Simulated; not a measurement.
Values are calculated unless marked as measured or tabulated.
Task: These are the eigenvalues of the occupied orbitals of an atom or ion with whole-number occupations (eV). Code: a radial shooting solver on a logarithmic mesh with Libxc functionals. Model: scalar-relativistic Kohn-Sham, PBE, spin-unpolarised, spherical densities, point nucleus.

orbital  eigenvalue
1s        -147720.8
2s        -29488.18
2p        -23722.42
3s        -8401.388
3p        -6835.076
3d        -5688.199
4s        -2958.281
4p        -2444.650
4d        -2004.452
4f        -1566.544
5s        -1364.377
5p        -1178.322

Which element is it, and in what charge state? The configuration may be excited.

Result: Z = 101, mendelevium, charge +33: Md33+ in [Xe] 4f14. The list shows which subshells hold electrons but not how many an open one holds; the 1s level, -5428.6 hartree, gives Z - s = 104.2 by -(Z - s)^2/2, which with screening and relativity narrows Z to a few neighbours, and the depths of the outer levels then fix element, charge and occupations together.

Run time: the calculation behind this took 0.15 s on one thread (processor not recorded).
